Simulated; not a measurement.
Successive ionisation energies (eV) of one element, from differences of total energies of ions in their ground configurations, starting at charge 66: 4873.2, 4977.5, 5061.6, 5144.4, 5797.1, 5893.9, 9311.1, 9499.8, 9689.3, 9879.4, 10069.9, 10314.9, 10511.8, 10709.6, 10908.0, 11106.7, 12245.0, 12422.0, 12595.9, 12823.2, 13003.4, 13180.5. Calculated with a radial shooting solver on a logarithmic mesh with Libxc functionals: scalar-relativistic Kohn-Sham, exchange-only LDA, spin-polarised, spherical densities, point nucleus; open shells are filled with parallel spins first (spin-orbit coupling, left out, can overturn this in heavy ions). Which element is it?

Answer. Fermium (Z = 100). The first species listed is Fm66+ in [Ar] 3d10 4s2 4p4, the last Fm87+ in [Ne] 3s2 3p1.

Cost: 23 timed runs behind this needed 0.11 to 0.21 s of wall time each (median 0.15 s), on one thread (processor not recorded).
